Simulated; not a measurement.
Consider the silylene formation by 1,1-elimination: `C[SiH2]B(C)C` → `CBC` + `C[SiH]`.

Computed with an electronic-structure code on PBE0-D4/def2-TZVP structures; ΔE is electronic, products minus reactants. CCSD(T)/CBS is the MP2 limit (def2-TZVPP, def2-QZVPP) plus CCSD(T) − MP2 in def2-TZVPP, frozen cores. This one scheme is used for every species. Functionals use def2-TZVPP. B3LYP here is the variant with VWN-RPA as its local correlation; programs differ in this. One conformer a species, not always the lowest.

```csv
level,ΔE (kJ/mol)
B3LYP-D4,207.2
PBE0,217.8
HF/def2-TZVPP,183.8
HF/CBS(def2),183.5
```

What does CCSD(T)/CBS give? (Estimate.)

The program gave: +212.3 kJ/mol. The listed levels differ from it by -5.1, 5.5, -28.5, -28.8 kJ/mol.

Largest T1 diagnostic among the species: 0.012.

In def2-TZVPP, CCSD(T) changes the Hartree–Fock value by +23.6 kJ/mol (the triples alone add +5.0 kJ/mol) and MP2 changes it by +36.9 kJ/mol. The D4 term adds +17.0 kJ/mol with B3LYP and +9.8 kJ/mol with PBE0; it sums over pairs of atoms, weighted by their polarisabilities, and B3LYP, whose exchange is more repulsive, gets the larger term.

CCSD(T)/CBS has its own doubt, a few kJ/mol and more with outer-core shells, so smaller differences from it don't rank the levels.

Wall-clock times of runs on species here (6 to 16 atoms): PBE0-D4/def2-TZVPP single point (3 runs), 0.9 to 3.5 s each on 2 to 4 threads; CCSD(T)/def2-QZVPP single point, 3.9 min on 2 threads. The processor was Arm Neoverse V2 (where recorded). Some hosts were shared, and the program was a development build.
